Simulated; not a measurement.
A set of 12 reactions (ligand exchange), with CCSD(T)/CBS values in kJ/mol:

```json
{"reaction": "`[SiH3][O][GeH2][Cl]` + `O[SiH2]F` → `F[SiH2][O][GeH2][Cl]` + `O[SiH3]`", "ΔE": "0.7"}
{"reaction": "`[CH3][Ge]([CH3])([Cl])[Cl]` + NH₃ → `[CH3][Ge]([NH2])([Cl])[Cl]` + CH₄", "ΔE": "-14.1"}
{"reaction": "`C=[CH][GeH2][Cl]` + HCl → `[Cl][GeH2][Cl]` + `C=C`", "ΔE": "-73.7"}
{"reaction": "`C[CH](C)[Al]([OH])[OH]` + `CNC` → `C[CH](C)[Al]([OH])[N](C)C` + H₂O", "ΔE": "50.6"}
{"reaction": "`OB(O)S[SiH3]` + H–F → `OB(F)S[SiH3]` + H₂O", "ΔE": "-23.7"}
{"reaction": "`OB(O)S[SiH3]` + CH₃OH → `COB(O)O` + `[SiH3]S`", "ΔE": "-75.9"}
{"reaction": "`OB(O)S[SiH3]` + `C=CCN` → `C=CCN[SiH3]` + `OB(O)S`", "ΔE": "1.1"}
{"reaction": "`[CH3][Ge]([CH3])([Cl])[Cl]` + H₂S → `[CH3][Ge]([SH])([Cl])[Cl]` + CH₄", "ΔE": "-50.6"}
{"reaction": "`C[CH](C)[Al]([OH])[OH]` + H₂S → `[OH][Al]([OH])[SH]` + `CCC`", "ΔE": "-132.3"}
{"reaction": "`[SiH3][O][GeH2][Cl]` + H₂Se → `[Cl][GeH2][SeH]` + `O[SiH3]`", "ΔE": "-5.7"}
{"reaction": "`[SiH3][O][GeH2][Cl]` + H–F → `[F][GeH2][O][SiH3]` + HCl", "ΔE": "12.4"}
{"reaction": "`[SiH3][O][GeH2][Cl]` + `O[SiH3]` → `[SiH3][O][GeH2][O][SiH3]` + HCl", "ΔE": "22.1"}
```

Calculated with an electronic-structure code (gas phase, PBE0-D4/def2-TZVP geometries, no zero-point term in ΔE). CCSD(T)/CBS adds triple-zeta CCSD(T) − MP2 to the extrapolated MP2 energy (def2 sets, frozen cores). This one scheme is used for every species. Functionals use def2-TZVPP. B3LYP here is the variant with VWN-RPA as its local correlation; programs differ in this. For Ge, Se outer-core shells are correlated without core-valence functions, which leaves a few kJ/mol of doubt a bond. Scalar relativity is left out up to krypton. One conformer a species, not always the lowest.

Question: Give the mean, mean absolute and largest difference (level minus CCSD(T)/CBS, kJ/mol) for: PBE-D4, r2SCAN-D4, B3LYP-D4, ωB97X-V, ωB97M-V, B2PLYP, PBE0, B3LYP, SCS-MP2/def2-TZVPP, CCSD/def2-TZVPP, CCSD(T)/def2-TZVPP, HF/def2-QZVPP, SCS-MP2/def2-QZVPP, CCSD/CBS(def2). (Estimate.)

Answer: Computed: 
```csv
level,mean,mean absolute,largest
PBE-D4,1.7,5.2,13.3
r2SCAN-D4,-0.9,3.9,-7.6
B3LYP-D4,-1.8,3.3,-7.3
ωB97X-V,-0.9,3.1,-7.5
ωB97M-V,-0.6,2.8,-5.9
B2PLYP,-1.9,4.6,11.5
PBE0,0.5,4.8,12.3
B3LYP,-2.3,6.5,17.2
SCS-MP2/def2-TZVPP,-1.2,3.1,-6.1
CCSD/def2-TZVPP,-1.2,3.5,-8.2
CCSD(T)/def2-TZVPP,-0.3,2.2,4.9
HF/def2-QZVPP,-6.8,13.1,-26.5
SCS-MP2/def2-QZVPP,-1.1,2.6,4.7
CCSD/CBS(def2),-0.9,1.9,-5.2
```

The largest T1 diagnostic in the set is 0.013, for `OB(O)S[SiH3]` (customary mark 0.02).

CCSD(T)/CBS is a level of theory with its own doubt, and the functionals carry their triple-zeta basis error, so these figures describe this set and don't rank the functionals.

Wall times of runs on species here (2 to 22 atoms): PBE-D4/def2-TZVPP single point (33 runs), 0.2 to 7.5 s each on 2 to 8 threads, plus one NVIDIA H100 GPU for one of the runs; wB97X-V/def2-TZVPP single point (33 runs), 0.4 to 13 s each on 2 to 8 threads, plus one NVIDIA H100 GPU for one of the runs; CCSD(T)/def2-QZVPP single point (11 runs), 0.75 to 87 s each on 2 threads, plus one NVIDIA H100 GPU for 3 of the runs; PBE0-D4/def2-TZVP vibrational analysis (30 runs), 0.8 s to 4.2 min each on 2 to 8 threads. They ran on various AMD EPYC, Arm Neoverse and Intel Xeon processors (where recorded). Some hosts and some GPUs were shared, so the times are rough. The program was a development build.
